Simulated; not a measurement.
Mulliken charges of CH5FGeO (`FC[O][GeH3]`) from r2SCAN/def2-TZVPP (PBE0-D4/def2-TZVP geometry).

| atom | x (Å) | y (Å) | z (Å) | charge (e) |
| --- | --- | --- | --- | --- |
| F1 | 0.070 | 1.438 | -1.295 | -0.250 |
| C2 | 0.945 | 0.934 | -0.344 | 0.280 |
| O3 | 0.776 | -0.409 | -0.192 | -0.413 |
| Ge4 | -0.815 | -1.033 | 0.371 | 0.321 |
| H5 | 1.960 | 1.121 | -0.705 | 0.052 |
| H6 | 0.742 | 1.497 | 0.578 | 0.042 |
| H7 | -1.779 | -1.121 | -0.817 | -0.007 |
| H8 | -0.481 | -2.413 | 0.941 | -0.008 |
| H9 | -1.331 | -0.060 | 1.446 | -0.017 |

**Question.** By hand: the dipole of these point charges (1 e Å = 4.8032 D).

**Answer.** Σ q r = (-0.163, -0.111, 0.387) e Å, of length 0.434 e Å = 2.08 D.

**Question.** How does the dipole of the full density compare? (Best estimate.)

**Answer.** Computed: (-0.058, -0.088, 0.302) e Å, 1.54 D; the point charges give 1.35 times that, at 12° from its direction.

Point charges leave out the atoms' own dipoles, such as those of lone pairs, and Mulliken's split depends on the basis, so the two needn't agree.

Wall times of runs on this molecule (9 atoms): PBE0-D4/def2-TZVPP single point, 2.2 s; PBE0-D4/def2-TZVP relaxation, 19 s; PBE0-D4/def2-TZVP vibrational analysis, 74 s. They ran on 4 threads of AMD EPYC 7B13. The hosts were shared, so the times are rough. The program was a development build.
